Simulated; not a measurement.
Starting geometry of a relaxation: W(O)3 (intended: SMILES [O]=[W](=[O])=[O]), positions of W1 and O2 exchanged.

```xyz
4

W      1.5509    -0.3710    -0.6719
O      0.0004     0.0016     0.0023
O     -0.5566    -0.8390     1.4099
O     -0.9947     1.2084    -0.7402
```
Charge 0, spin multiplicity 1.

Task: Where does a relaxation with PBE0/def2-TZVP with def2 ECPs, restricted as run take it?

Result: After 19 energy evaluations the energy has fallen by 12.29 eV and it rearranges. Against the start: Newly counted as bonds: W1–O3 (3.00 → 1.89 Å), W1–O4 (3.00 → 1.67 Å), O2–O3 (1.73 → 1.42 Å). The end point (Cs): minimum.

Final geometry:
```xyz
4

W      0.6644    -0.0929    -0.4942
O      0.0898     0.3574     1.2446
O     -0.3910    -0.9120     0.8368
O     -0.3632     0.6475    -1.5871
```

Another start of this set ends 4.67 eV lower at this level (the intended structure, SMILES [O]=[W](=[O])=[O]; C3v). Spin–orbit coupling is left out, which matters for heavy atoms. Bonds are judged by distance (1.2 times the sum of covalent radii, 1.32 for bridging hydrogen, 1.5 where pieces are held stiffly; atoms across a flat four-ring of two O, N, S or halogen bridges, and doubly bridged s-block atoms, are not joined).
